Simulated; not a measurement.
Reaction (formal exchange of groups at a Te–B bond): `NB(F)[TeH]` + `C=[CH][GeH3]` → `C=[C]([GeH3])[TeH]` + `NBF`

Gas-phase electronic energies from the program, PBE0-D4/def2-TZVP geometries. CBS: MP2 limit from def2 TZ/QZ plus the TZ coupled-cluster correction, frozen cores. This one scheme is used for every species. def2 core potentials past Kr. For Ge, Te outer-core shells are correlated without core-valence functions, which leaves a few kJ/mol of doubt a bond. Scalar relativity is left out up to krypton. One conformer a species, not always the lowest.

`NB(F)[TeH]`:

Z-matrix (Å, degrees):
```
N
B 1 1.390
H 1 1.003 2 123.7
H 1 1.007 2 121.4 3 180.0
F 2 1.336 1 119.5 3 -180.0
Te 2 2.181 1 124.6 3 0.0
H 6 1.658 2 93.2 1 0.0
```

`C=[CH][GeH3]`:

Cartesian coordinates in Å:
```
C 1.513 -0.161 -0.414
C 0.260 -0.600 -0.396
Ge -1.186 0.365 0.460
H 1.802 0.775 0.056
H 2.309 -0.718 -0.900
H 0.028 -1.544 -0.883
H -2.280 0.721 -0.562
H -0.618 1.655 1.075
H -1.829 -0.492 1.565
```

`C=[C]([GeH3])[TeH]`:

Cartesian coordinates in Å:
```
C 0.873 -0.278 1.459
C 0.227 0.300 0.450
Ge -0.660 -0.742 -0.932
Te 0.027 2.395 0.390
H 1.376 0.282 2.243
H 0.925 -1.361 1.539
H -2.177 -0.512 -0.869
H -0.333 -2.229 -0.706
H -0.149 -0.293 -2.312
H -0.109 2.439 -1.262
```

`NBF`:

Z-matrix (Å, degrees):
```
N
B 1 1.389
H 1 1.006 2 122.9
H 1 1.004 2 122.4 3 -180.0
F 2 1.337 1 119.2 3 0.0
H 2 1.196 1 121.8 3 -180.0
```

| species | SCS-MP2/def2-TZVPP energy (Eh) |
| --- | --- |
| `NB(F)[TeH]` | -448.48477 |
| `C=[CH][GeH3]` | -2155.17825 |
| `C=[C]([GeH3])[TeH]` | -2422.57774 |
| `NBF` | -181.06530 |

(1) Work out ΔE.

Largest T1 diagnostic among the species: 0.012.

## Answers

(1) ΔE = (-2422.57774) + (-181.06530) − (-448.48477) − (-2155.17825) = 0.01998 Eh = +52.5 kJ/mol. CCSD(T)/CBS gives +56.4 kJ/mol.

In def2-TZVPP, CCSD(T) changes the Hartree–Fock value by −13.9 kJ/mol (the triples alone add −3.1 kJ/mol) and MP2 changes it by −18.6 kJ/mol. The D4 term adds −6.0 kJ/mol with B3LYP and −3.3 kJ/mol with PBE0; it sums over pairs of atoms, weighted by their polarisabilities, and B3LYP, whose exchange is more repulsive, gets the larger term.

B3LYP here is the variant with VWN-RPA as its local correlation; programs differ in this.

Wall times of runs on species here (6 to 10 atoms): PBE0-D4/def2-TZVPP single point (4 runs), 0.45 to 4 s each on 2 to 4 threads; PBE0-D4/def2-TZVP relaxation (4 runs), 3 to 90 s each on 2 to 4 threads; PBE0-D4/def2-TZVP vibrational analysis (3 runs), 11 s to 2 min each on 2 threads; CCSD(T)/def2-TZVPP single point (4 runs), 3.1 s to 5.1 min each on 2 to 4 threads. They ran on Arm Neoverse V1 or Arm Neoverse V2 (where recorded). Some hosts were shared with other jobs. The program was a development build.
